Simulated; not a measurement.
Polarisability of the hassium ion Hs+, [Rn] 5f14 6d5 7s2, at imaginary frequency. Calculated with a radial shooting solver on a logarithmic mesh with Libxc functionals: non-relativistic Kohn-Sham, LB94 model potential, spin-unpolarised, spherical densities, point nucleus; relativity is left out, which matters for an element this heavy. Response by self-consistent Sternheimer equations with the Hartree and adiabatic LDA kernel.

w (hartree),alpha1(iw) (bohr^3)
0.00266,47.80
0.0143,47.63
0.0360,46.70
0.0697,43.97
0.118,38.50
0.186,30.72
0.280,22.62
0.413,15.90
0.605,10.94
0.892,7.324
1.35,4.646
2.12,2.680
3.59,1.342
6.94,0.5331
17.5,0.1253

Static values: alpha1 = 47.81 bohr^3 (7.085 angstrom^3; uncoupled 100.0). C6 = 496.1, triple-dipole C9 = 16010 atomic units. One-pole (London) frequency 4 C6 / (3 alpha1^2) = 0.289 hartree, against 0.588 for minus the highest occupied eigenvalue.

Time and hardware: the calculation behind this took 2.2 s of wall time on one thread (processor not recorded).
